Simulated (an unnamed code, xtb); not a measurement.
One start, two levels: Al(Me)F (intended: SMILES [CH3][Al][F]), torsions set: F6-Al1-C2-H3 = 120 deg.

```xyz
6

Al     1.1083     0.8465     0.0902
C     -0.6578    -0.1242    -0.1117
H     -1.4408     0.2655     0.5435
H     -0.5861    -1.2002     0.0763
H     -0.9985     0.0084    -1.1445
F      2.5750     0.2039     0.5463
```
Charge 0, spin multiplicity 2.

With GFN2-xTB in xtb 6.7.1 the first stationary point (probably a shallow saddle point (40i cm⁻¹; another run reaches a lower structure with the same bonds); Cs) lies 0.07 kcal/mol below the start; after following the imaginary mode down by a further 0.07 kcal/mol, the intended bonds are there; point group C1 (close to Cs).

### Question
What does CAM-B3LYP/def2-TZVP, unrestricted (unnamed code) give from the same start?

### Answer
The same connectivity: the first stationary point (minimum) lies 1.99 kcal/mol below the start; the intended bonds are there; point group Cs.
Distances (Å): Al1–C2 1.962, Al1–F6 1.660, C2–H3 1.093, C2–H4 1.093, C2–H5 1.089; angles (°): C2–Al1–F6 115.9, Al1–C2–H3 109.0, Al1–C2–H4 109.0, Al1–C2–H5 113.0, H3–C2–H4 107.9, H3–C2–H5 108.9, H4–C2–H5 108.9. GFN2-xTB: This xTB method has no spin polarisation; the multiplicity only sets the occupations.
CAM-B3LYP: <S²> = 0.75. Bonds are judged by distance (1.2 times the sum of covalent radii, 1.32 for bridging hydrogen, 1.5 where pieces are held stiffly; atoms across a flat four-ring of two O, N, S or halogen bridges, and doubly bridged s-block atoms, are not joined).
